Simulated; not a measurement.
Vertical ionisation energy (eV) of eight silicon and germanium compounds: PBE beside PBE0, computed with an electronic-structure code for isolated molecules in the bases named; differences from unrounded values. The eight are the first of their class met in an unordered collection, after screening for sound electronic states; none was chosen by its value. Functionals give these values as differences of separate SCF runs (ΔSCF), EOM-CCSD as a root; each molecule has one DFT geometry for both levels.

| molecule | basis | PBE0 | PBE | difference |
|---|---|---|---|---|
| CH6O3Si2, SMILES O[SiH2]C([SiH2]O)=O | def2-SVPD | 9.24 | 8.98 | -0.26 |
| Ge(F)(Cl)2(Me) (CH₃Cl₂FGe), SMILES [CH3][Ge]([F])([Cl])[Cl] | def2-SVPD | 11.55 | 11.02 | -0.52 |
| ClH6NSi2, SMILES N[SiH2][SiH2]Cl | def2-SVPD | 9.15 | 8.84 | -0.31 |
| Si(H)(F)(Br)(OMe) (CH4BrFOSi), SMILES CO[SiH](F)Br | def2-SVPD | 10.91 | 10.38 | -0.53 |
| FH6NOSi2, SMILES N[Si@@](O)(F)[SiH3] | def2-SVPD | 10.08 | 9.67 | -0.41 |
| ClH₇OSi₃, SMILES [SiH3]O[SiH2][SiH2]Cl | def2-TZVPD | 9.75 | 9.34 | -0.42 |
| 1,3-oxasiletane-2,4-dione (C₂H₂O₃Si), SMILES O=C1OC(=O)[SiH2]1 | def2-SVPD | 10.28 | 9.85 | -0.43 |
| C₂H₇ClOSi, SMILES C[C@@H](O)[SiH2]Cl | def2-TZVPD | 9.64 | 9.27 | -0.37 |

PBE lies below PBE0 in 8 and above it in 0 of the eight; the mean signed difference is -0.41 and the largest -0.53 eV.
